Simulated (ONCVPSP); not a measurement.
Building the ONCV potential for Tl (Z = 81) (BLYP, fully relativistic).

* Element: thallium (Tl)
* Generator: ONCVPSP 4.0.1
* Type: optimised norm-conserving Vanderbilt (ONCV)
* Functional: BLYP
* Relativity: fully relativistic
* Frozen core: [Xe] 4f14
* Valence charge: 13
* Reference configuration: 5d10 6s1 (charge +2)
* Partial waves: 6s: rc 1.70 bohr, ncon 4, nbas 9, qcut 3.6 1/bohr, 2 projectors, debl 0.9 Ha; p scattering state at 0.04 Ha: rc 1.95 bohr, ncon 4, nbas 8, qcut 4.5 1/bohr, 2 projectors, debl 3.4 Ha; 5d: rc 2.10 bohr, ncon 4, nbas 9, qcut 7.4 1/bohr, 2 projectors, debl 0.4 Ha
* Local potential: polynomial inside 1.20 bohr (lpopt 3, dvloc0 0 Ha)
* Core correction: polynomial model core, fcfact 0.35

Open shells are filled in proportion to 2j + 1.

All-electron outer shells of the reference configuration (BLYP, scalar-relativistic, ld1.x):

| shell | level (eV) | outermost node (bohr) | outermost maximum (bohr) |
| --- | --- | --- | --- |
| 5p | -93.85 | 0.50 | 0.90 |
| 5d | -32.98 | 0.53 | 1.11 |
| 6s | -25.45 | 1.04 | 2.00 |

(1) Is a potential produced?

## Answers

(1) No. ONCVPSP 4.0.1 stopped with "optimize: ERROR ps0norm > uunorm, code will stop": the continuity conditions at rc already need more norm inside rc than the all-electron wave has, so norm conservation cannot be met. It happened in the s channel.

Time and hardware: the ONCVPSP run behind this lasted 0.33 s of wall time on one thread (processor not recorded).
